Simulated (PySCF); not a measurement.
Compound: Ga(SbMe3)F3, C₃H₉F₃GaSb.
Bonds: Ga1–Sb2, Ga1–F15, Ga1–F16, Ga1–F17, Sb2–C3, Sb2–C4, Sb2–C5. Hydrogens: H6, H7, H8 on C3; H9, H10, H11 on C4; H12, H13, H14 on C5.

Level of theory: PBE0-D3(BJ)/def2-SVP geometry optimisation, gas phase, def2 core potentials past Kr in PySCF.

Q: How far are the bound atoms from Ga1?

A: 4 atoms: F17 1.760 Å, F15 1.761 Å, F16 1.763 Å, Sb2 2.680 Å. The nearest atom not counted as bound is C3, at 4.06 Å.

Q: List the angles at Ga1.

A: 
| angle | degrees | distance of the outer atoms (Å) |
| --- | --- | --- |
| F15–Ga1–F17 | 116.3 | 2.99 |
| F16–Ga1–F17 | 115.7 | 2.98 |
| F15–Ga1–F16 | 115.6 | 2.98 |
| Sb2–Ga1–F17 | 103.8 | 3.54 |
| Sb2–Ga1–F15 | 102.1 | 3.50 |
| Sb2–Ga1–F16 | 99.7 | 3.45 |

Q: What is the shape at Ga1?

A: Distorted tetrahedral: angles from 99.7° to 116.3°; τ4 = (360° − α − β)/141° = 0.91 with α and β the two widest (0 for a square, 1 for a tetrahedron).

Q: How far are the bound atoms from Sb2?

A: 4 atoms: C4 2.133 Å, C3 2.134 Å, C5 2.135 Å, Ga1 2.680 Å. The nearest atom not counted as bound is H9, at 2.70 Å (others tie with it).

Q: List the angles at Sb2.

A: 
```csv
angle,degrees,distance of the outer atoms (Å)
Ga1–Sb2–C5,119.2,4.16
Ga1–Sb2–C4,115.5,4.08
Ga1–Sb2–C3,114.4,4.06
C4–Sb2–C5,101.8,3.31
C3–Sb2–C5,101.8,3.31
C3–Sb2–C4,101.7,3.31
```

Q: What is the shape at Sb2?

A: Distorted tetrahedral: angles from 101.7° to 119.2°; τ4 = (360° − α − β)/141° = 0.89 with α and β the two widest (0 for a square, 1 for a tetrahedron).

Q: What are the other bond lengths?

A: C3–H6 and 8 like bonds 1.099 Å.

Point group: near C3v, missed by 0.24 Å at most; the miss may be what the optimiser left on a soft mode. Charge 0, singlet. Whether it is a minimum is left open (no frequencies).

Run time: the PBE0-D3(BJ)/def2-SVP geometry optimisation behind this (17 atoms in its input) took 3.4 min of wall time on one thread of Arm Neoverse V2, with a peak memory of 0.86 GiB. The host was shared, so the time is rough.
